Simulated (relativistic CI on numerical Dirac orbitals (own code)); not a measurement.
Th⁶⁵⁺: sensitivity of the levels to the model

Base calculation: Dirac-Coulomb-Breit CI, separate exchange-only KLI orbitals for each configuration, model QED (radiative potential, 1s self-energy scaled to tabulated hydrogen-like ionisation energies), unscaled Slater integrals.

Configurations in the expansion (outside the closed core [Ne]): 3s²3p⁶3d⁷, 3s²3p⁵3d⁸, 3s²3p⁴3d⁹, 3s3p⁶3d⁸, 3p⁶3d⁹, 3s3p⁵3d⁹, 3s²3p⁶3d⁶4s, 3s²3p⁶3d⁶4p, 3s²3p⁴3d⁸4s, 3s²3p⁶3d⁶4d, 3s²3p⁴3d⁸4p, 3s²3p⁵3d⁷4s, 3s²3p⁶3d⁶4f, 3s²3p⁴3d⁸4d, 3s²3p⁵3d⁷4p, 3s3p⁵3d⁸4s, 3s²3p⁶3d⁵4s², 3s3p⁵3d⁸4p, 3s²3p⁵3d⁷4d, 3s²3p⁶3d⁵4s4p, 3s3p⁶3d⁷4s, 3s3p⁵3d⁸4d, 3s²3p⁵3d⁷4f, 3p⁶3d⁸4s, 3s²3p⁶3d⁶5s, 3s²3p⁶3d⁵4s4d, 3s²3p⁶3d⁶5p, 3s²3p⁵3d⁶4s², 3s3p⁶3d⁷4p, 3p⁶3d⁸4p, 3s²3p⁶3d⁶5d, 3s²3p⁶3d⁶5f, 3s3p⁶3d⁶4s², 3s²3p⁵3d⁷5s. Levels of other configurations are missing.

Variants: (1) QED terms removed; (2) only the first 3 configurations. Shifts of the energy above 3s²3p⁶3d⁷ ⁴F9/2, in eV, for the lowest level and the first level of each name with at least 55 % of one term (blank where a level changes its place among those of its configuration and J or its character, or is not in the variant):

```tsv
Level	Base	Δ(1)	Δ(2)
3s²3p⁶3d⁷ ⁴F9/2	0.00	0.00	0.00
3s²3p⁶3d⁷ ⁴F7/2	171.51	-0.42	-0.10
3s²3p⁶3d⁷ ²H11/2	189.58	-0.42	+0.03
3s²3p⁶3d⁷ ²F7/2	200.41	-0.41	+0.10
3s²3p⁶3d⁷ ²F5/2	205.34	-0.41	+0.07
3s²3p⁶3d⁷ ²D3/2	230.46	-0.41	-0.12
3s²3p⁶3d⁷ ⁴F5/2	351.66	-0.83	-0.16
3s²3p⁶3d⁷ ²H9/2	362.27	-0.83	-0.04
3s²3p⁵3d⁸ ⁴G°11/2	619.58	+1.60	-1.27
3s²3p⁵3d⁸ ²D°5/2	634.99	+1.61	-0.46
3s²3p⁵3d⁸ ⁴F°9/2	644.01	+1.61	-0.48
3s²3p⁵3d⁸ ²P°3/2	679.69	+1.62	+0.28
3s²3p⁵3d⁸ ⁴G°9/2	801.18	+1.20	-1.13
3s²3p⁵3d⁸ ²H°11/2	827.22	+1.20	-1.10
3s²3p⁵3d⁸ ²G°9/2	852.88	+1.20	-0.50
3s²3p⁵3d⁸ ²F°5/2	869.54	+1.21	+0.87
3s²3p⁵3d⁸ ⁴D°1/2	1010.98	+0.79	+0.32
3s²3p⁴3d⁹ ⁴F9/2	1286.40	+3.14	+0.05
3s²3p⁴3d⁹ ²P1/2	1298.81	+3.14	+0.94
3s²3p⁴3d⁹ ²D5/2	1323.84	+3.14	+0.54
3s²3p⁴3d⁹ ⁴P1/2	1489.93	+2.74	+1.28
```

At this charge energies of transitions that change n are usually good to better than 1 %, and those within a shell (Δn = 0) to a few per cent.

Ionisation energy from the two ground configurations alone: base 7477.99 eV. The NIST ASD value (theoretical) is 7480 eV.

LS names give the leading component of a level, which can be under half, so a name can repeat, a term be missing and a line seem to break the LS rules.

Cost: 3 timed runs behind this needed 0.12 to 11 s of wall time each, on one thread (processor not recorded).
